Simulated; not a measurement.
# Molecular dynamics of C2H5FO2Si

The input (input.yaml):

```yaml
crystal:
  periodic: [false, false, false]
  atoms:
    - { symbol: O, position_ang: [-0.555762, -2.162615, -1.07353] }
    - { symbol: Si, position_ang: [0.06753, -0.562101, -1.009706] }
    - { symbol: C, position_ang: [0.84856, 0.096176, 0.580161] }
    - { symbol: C, position_ang: [-0.407909, 1.092947, 0.618536] }
    - { symbol: F, position_ang: [-0.052638, 2.454278, 0.515905] }
    - { symbol: O, position_ang: [-1.152371, 0.655852, -0.618775] }
    - { symbol: H, position_ang: [-1.091624, -2.242528, -0.189578] }
    - { symbol: H, position_ang: [0.772026, -0.413916, -2.284605] }
    - { symbol: H, position_ang: [0.895803, -0.573478, 1.45906] }
    - { symbol: H, position_ang: [1.806594, 0.641626, 0.483368] }
    - { symbol: H, position_ang: [-1.064907, 0.956658, 1.539563] }
magnetization:
  spin_polarized: true
basis:
  gaussian: { orbitals: STO-3G }
hamiltonian:
  xc: revpbe
  dispersion: d4
md:
  timestep: 0.5
  n_steps: 132
  ensemble: nve
  temperature: 1500.0
  initial_velocities: maxwell_boltzmann
  seed: 184256
```

Run as:

```bash
$ dft run input.yaml --threads 1 --pin off --max-ram 2048MiB --backend cpu --events-out ev --progress --plain --runs-dir out
```

It starts from a relaxed structure.

Output, in part (step lines, the closing report, with atoms numbered from 0):

```
md step     0: t =     0.00 fs  T =  1500.0 K  F+E_penalty+E_count = -16628.22096840 eV  E_kin = 1.745010 eV  conserved = -16626.47595841 eV  (26 SCF iters)
[... lines left out ...]
Total energy: -16627.21984609 eV, -611.0390590093 hartree
Atom 0 at    -0.541188    -2.204547    -1.025433 Å, force     0.205410    -0.025727    -0.217085 eV/Å
Atom 1 at     0.078211    -0.604181    -1.064198 Å, force    -0.128809     2.328456     1.193079 eV/Å
Atom 2 at     0.750536     0.166709     0.540476 Å, force     3.348690    -0.979364     2.629570 eV/Å
Atom 3 at    -0.484998     1.070494     0.630144 Å, force     0.030884     1.607841    -0.612600 eV/Å
Atom 4 at     0.024572     2.400495     0.583923 Å, force    -0.380680     0.809704     0.026494 eV/Å
Atom 5 at    -1.185026     0.766263    -0.647293 Å, force     0.649851    -1.834965    -1.210320 eV/Å
Atom 6 at    -0.654972    -2.280773    -0.003420 Å, force    -0.416877    -0.341937     0.247110 eV/Å
Atom 7 at     1.101198    -0.432837    -2.124043 Å, force    -0.790031    -0.180325    -0.226074 eV/Å
Atom 8 at     1.055321    -0.371538     1.584297 Å, force    -0.780370     0.908334    -2.739335 eV/Å
Atom 9 at     1.622665     0.934413     0.308832 Å, force    -1.388386    -1.729425     0.379267 eV/Å
Atom 10 at    -1.185562     1.045422     1.502223 Å, force    -0.349683    -0.562592     0.529894 eV/Å
Dipole moment:     0.158207    -0.335739     0.123975 e Å
```

The steps, from the saved trajectory:

```tsv
time (fs)	T (K)	potential energy less start (eV)	conserved less start (meV/atom)
0.0	1500	0.000	0.00
2.0	988	0.607	1.06
4.0	823	0.798	0.91
6.0	891	0.712	0.30
8.0	347	1.357	1.45
10.0	671	0.967	0.30
12.0	583	1.076	0.86
14.0	522	1.148	0.93
16.0	719	0.914	0.55
18.0	550	1.117	1.05
20.0	799	0.819	0.35
22.0	745	0.887	0.80
24.0	646	1.005	1.05
26.0	985	0.605	0.51
28.0	820	0.799	0.71
30.0	744	0.887	0.68
32.0	862	0.749	0.63
34.0	639	1.012	0.90
36.0	681	0.962	0.82
38.0	741	0.890	0.58
40.0	701	0.936	0.59
42.0	652	0.996	0.86
44.0	652	0.995	0.76
46.0	778	0.849	0.81
48.0	876	0.732	0.60
50.0	890	0.717	0.68
52.0	963	0.633	0.84
54.0	1003	0.585	0.55
56.0	757	0.875	0.92
58.0	680	0.961	0.67
60.0	604	1.049	0.58
62.0	376	1.320	1.07
64.0	540	1.124	0.66
66.0	646	1.001	0.74
```

The run went to its last step. The conserved energy stayed within 1.5 meV per atom of its start (net change 0.74 meV per atom), so the integration is sound. The temperature averaged 0.48 of the 1500 K drawn at the start: a run that starts near a minimum puts about half its kinetic energy into the potential. A run of 0.066 ps of so small a system gives no equilibrium averages. Limits of this set-up: minimal basis.

The same pairs are bonded in the first frame and the last. Pairs count as bonded within 1.25 times the sum of covalent radii (0.12 Å more for H–H).

Last frame:

```xyz
11
Properties=species:S:1:pos:R:3
O -0.541 -2.204 -1.025
Si 0.078 -0.604 -1.064
C 0.750 0.167 0.540
C -0.485 1.071 0.630
F 0.025 2.401 0.584
O -1.185 0.766 -0.647
H -0.655 -2.281 -0.003
H 1.101 -0.433 -2.124
H 1.055 -0.371 1.584
H 1.623 0.934 0.309
H -1.186 1.045 1.502
```

Time of the run: 6.8 min on 1 thread of Intel(R) Xeon(R) Platinum 8375C CPU @ 2.90GHz (Ice Lake), on a shared host, peak memory 0.14 GiB.
